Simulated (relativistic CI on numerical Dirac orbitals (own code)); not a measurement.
**Rf9+: q coefficients and field-shift factors**

Method of calculation: Dirac-Coulomb-Breit CI, KLI orbitals optimised for each configuration, derivatives by finite differences, unscaled Slater integrals, QED left out (own radial code, finite nucleus).

Configuration list (outside the closed core [Kr] 4d10 4f14 5p6 5d10): 5s2.5f9.6s2.6p6, 5s2.5f11.6s.6p5, 5s2.5f11.6p6, 5s2.5f9.6p6.7s2, 5f11.6s2.6p6. Levels of other configurations are missing.

With x = (α/α₀)² − 1 an excitation energy changes as ω = ω₀ + qx; K = 2q/ω₀ is the relative enhancement. Terms are leading LS components, so labels can repeat. The field-shift factor is F = δν/δ⟨r²⟩ for the transition from the lowest level.

Lowest level 5s2.5f9.6s2.6p6 6H°_15/2.

| Level | ω₀ (cm⁻¹) | q (cm⁻¹) | F (GHz/fm²) |
| --- | --- | --- | --- |
| 5s2.5f9.6s2.6p6 4F°_9/2 | 12090.5 | -2613 | 1.14 |
| 5s2.5f9.6s2.6p6 4G°_11/2 | 13509.7 | 1524 | 2.69 |
| 5s2.5f9.6s2.6p6 6H°_13/2 | 18924.3 | 20400 | 9.79 |
| 5s2.5f9.6s2.6p6 4D°_3/2 | 21893.4 | -4028 | 2.27 |
| 5s2.5f9.6s2.6p6 6F°_11/2 | 26076.0 | 21340 | 11.2 |
| 5s2.5f9.6s2.6p6 6H°_9/2 | 28600.6 | 21280 | 11.7 |
| 5s2.5f9.6s2.6p6 6F°_7/2 | 28838.6 | 15910 | 9.92 |
| 5s2.5f9.6s2.6p6 6H°_15/2 | 29193.8 | 10910 | 8.39 |
| 5s2.5f9.6s2.6p6 6H°_7/2 | 30260.7 | 15060 | 9.91 |
| 5s2.5f9.6s2.6p6 4G°_5/2 | 30718.9 | 6641 | 7.21 |
| 5s2.5f9.6s2.6p6 4D°_1/2 | 35381.9 | 18950 | 12 |
| 5s2.5f9.6s2.6p6 6F°_5/2 | 35429.7 | 21540 | 12.9 |
| 5s2.5f9.6s2.6p6 4K°_17/2 | 38240.5 | 13880 | 10.8 |

At this charge energies of transitions that change n are usually good to better than 1 %, and those within a shell (Δn = 0) to a few per cent. Terms inside the open d or f shell come out 10 to 20 % too wide with unscaled integrals. Levels and lines within the n = 5 or 6 shells can be off by up to 10 % or somewhat more, and those that change n by about 2 %, since core polarisation is missing.

(1) Which transition from the lowest level has the largest |K|?

## Answers

(1) 5s2.5f9.6s2.6p6 6H°_13/2 at 18924.3 cm⁻¹, K = 2.16.
